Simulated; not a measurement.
Mulliken charges of CH5B2F, SMILES `BB(C)F` from PBE/def2-TZVPP (PBE0-D4/def2-TZVP geometry).

```csv
atom,x (Å),y (Å),z (Å),charge (e)
B1,-0.196,1.236,-1.025,-0.160
B2,0.559,-0.013,-0.193,0.309
C3,-0.166,-0.925,0.854,-0.335
F4,1.859,-0.262,-0.407,-0.201
H5,-0.746,1.056,-2.075,0.034
H6,-0.273,2.345,-0.575,0.034
H7,-1.246,-0.782,0.918,0.095
H8,0.259,-0.721,1.844,0.111
H9,0.038,-1.980,0.642,0.111
```

Task: By hand: the dipole of these point charges (1 e Å = 4.8032 D).

Result: Σ q r = (-0.234, -0.098, 0.173) e Å, of length 0.307 e Å = 1.47 D.

Task: How does the dipole of the full density compare? (An estimate is asked.)

Result: Computed: (-0.196, -0.044, 0.113) e Å, 1.11 D; the point charges give 1.32 times that, at 10° from its direction.

Point charges leave out the atoms' own dipoles, such as those of lone pairs, and Mulliken's split depends on the basis, so the two needn't agree.

Wall times of runs on this molecule (9 atoms): PBE0-D4/def2-TZVPP single point, 2 s; PBE0-D4/def2-TZVP relaxation, 20 s; PBE0-D4/def2-TZVP vibrational analysis, 75 s. They ran on 2 threads of AMD EPYC 7B13. The hosts were shared, and the program was a development build.
